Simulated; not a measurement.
Results of a calculation; reference values are marked as such.
Q: These are the eigenvalues of the occupied orbitals of an atom or ion with whole-number occupations (eV). Code: a radial shooting solver on a logarithmic mesh with Libxc functionals. Model: scalar-relativistic Kohn-Sham, r2SCAN, spin-polarised, spherical densities, finite nucleus; meta-GGA in the generalised Kohn-Sham scheme; Fermi nuclear charge, rms radius of each element as measured or else 0.836 A^(1/3) + 0.57 fm.

orbital  eigenvalue
1s down   -119181.1
1s up     -119181.1
2s down   -22433.86
2s up     -22433.85
2p down   -18580.64
2p up     -18580.63
3s up     -5717.877
3s down   -5717.319
3p up     -4647.188
3p down   -4646.607
3d up     -3728.760
3d down   -3728.324
4s up     -1493.165
4s down   -1492.894
4p up     -1142.246
4p down   -1142.066
4d up     -791.7910
4d down   -791.5732
4f up     -423.0057
4f down   -422.5396
5s up     -353.6000
5s down   -351.9554
5p up     -245.1943
5p down   -242.8407
5d up     -130.7329
5d down   -127.7020
6s up      -75.0209
6s down    -72.2912
6p up      -48.0917
6p down    -46.1288
5f up      -27.9017

Which element is it, and in what charge state? The configuration may be excited. Open shells, if any, are filled with parallel spins first.

A: Z = 93, neptunium, charge +3: Np3+ in [Rn] 5f4. The list shows which subshells hold electrons but not how many an open one holds; the 1s level, -4379.8 hartree, gives Z - s = 93.6 by -(Z - s)^2/2, which with screening and relativity narrows Z to a few neighbours, and the depths of the outer levels then fix element, charge and occupations together.

Run time: the run behind this took 0.39 s of wall time on one thread (processor not recorded).
